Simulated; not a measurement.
The numbers below are computed, except where a source is named.
The hassium ion Hs2+ inside a hard spherical wall (all orbitals vanish at R), configuration held at [Rn] 5f14 6d5 7s1 and not refilled when levels cross. Level of theory: scalar-relativistic Kohn-Sham, r2SCAN, spin-unpolarised, spherical densities, finite nucleus; meta-GGA in the generalised Kohn-Sham scheme; Fermi nuclear charge, rms radius 5.97 fm (estimated from 0.836 A^(1/3) + 0.57 fm) (a radial shooting solver on a logarithmic mesh with Libxc functionals). Eigenvalues in eV, with the zero of energy where the potential of the charges vanishes at infinity; a dash marks a level that is unbound or too diffuse for the functional's potential to be trusted. A positive occupied level is held by the wall or, in an anion where self-interaction has pushed it up, behind a barrier. The pressure on the wall is -dE/dV.

[
 {"R (bohr)": "free", "E (hartree)": "-42529.4316", "kinetic (hartree)": "54627.188", "e(6p)": "-67.676", "e(5f)": "-63.275", "e(7s)": "-23.749", "e(6d)": "-23.125", "e(7p, empty)": "-13.446", "e(7d, empty)": "-", "pressure (GPa)": "0"},
 {"R (bohr)": "20", "E (hartree)": "-42529.4316", "kinetic (hartree)": "54627.188", "e(6p)": "-67.676", "e(5f)": "-63.275", "e(7s)": "-23.749", "e(6d)": "-23.125", "e(7p, empty)": "-13.446", "e(7d, empty)": "-", "pressure (GPa)": "< 0.0001"},
 {"R (bohr)": "15", "E (hartree)": "-42529.4316", "kinetic (hartree)": "54627.188", "e(6p)": "-67.676", "e(5f)": "-63.275", "e(7s)": "-23.749", "e(6d)": "-23.125", "e(7p, empty)": "-13.446", "e(7d, empty)": "-", "pressure (GPa)": "< 0.0001"},
 {"R (bohr)": "12", "E (hartree)": "-42529.4316", "kinetic (hartree)": "54627.188", "e(6p)": "-67.676", "e(5f)": "-63.275", "e(7s)": "-23.749", "e(6d)": "-23.125", "e(7p, empty)": "-13.446", "e(7d, empty)": "-", "pressure (GPa)": "< 0.0001"},
 {"R (bohr)": "6", "E (hartree)": "-42529.4280", "kinetic (hartree)": "54627.233", "e(6p)": "-67.559", "e(5f)": "-63.150", "e(7s)": "-23.628", "e(6d)": "-23.020", "e(7p, empty)": "-12.799", "e(7d, empty)": "-1.855", "pressure (GPa)": "0.485"},
 {"R (bohr)": "5", "E (hartree)": "-42529.4040", "kinetic (hartree)": "54627.455", "e(6p)": "-67.066", "e(5f)": "-62.614", "e(7s)": "-23.037", "e(6d)": "-22.564", "e(7p, empty)": "-11.012", "e(7d, empty)": "3.525", "pressure (GPa)": "5.14"},
 {"R (bohr)": "4", "E (hartree)": "-42529.2355", "kinetic (hartree)": "54628.598", "e(6p)": "-65.099", "e(5f)": "-60.404", "e(7s)": "-20.014", "e(6d)": "-20.542", "e(7p, empty)": "-4.378", "e(7d, empty)": "17.632", "pressure (GPa)": "55.4"},
 {"R (bohr)": "3.5", "E (hartree)": "-42528.9117", "kinetic (hartree)": "54630.433", "e(6p)": "-62.711", "e(5f)": "-57.637", "e(7s)": "-15.331", "e(6d)": "-17.735", "e(7p, empty)": "4.397", "e(7d, empty)": "32.965", "pressure (GPa)": "195"},
 {"R (bohr)": "3", "E (hartree)": "-42528.0043", "kinetic (hartree)": "54635.102", "e(6p)": "-58.149", "e(5f)": "-52.302", "e(7s)": "-4.373", "e(6d)": "-11.660", "e(7p, empty)": "22.824", "e(7d, empty)": "61.198", "pressure (GPa)": "770"},
 {"R (bohr)": "2.5", "E (hartree)": "-42525.1576", "kinetic (hartree)": "54648.790", "e(6p)": "-48.122", "e(5f)": "-41.149", "e(7s)": "23.450", "e(6d)": "2.871", "e(7p, empty)": "64.491", "e(7d, empty)": "117.87", "pressure (GPa)": "3690"},
 {"R (bohr)": "1.5", "E (hartree)": "-42463.5829", "kinetic (hartree)": "54896.925", "e(6p)": "84.777", "e(5f)": "60.749", "e(7s)": "367.16", "e(6d)": "185.28", "e(7p, empty)": "489.32", "e(7d, empty)": "609.32", "pressure (GPa)": "223000"}
]

Time and hardware: 11 timed runs behind this needed 0.13 to 0.15 s of wall time each (median 0.14 s), on one thread (processor not recorded).
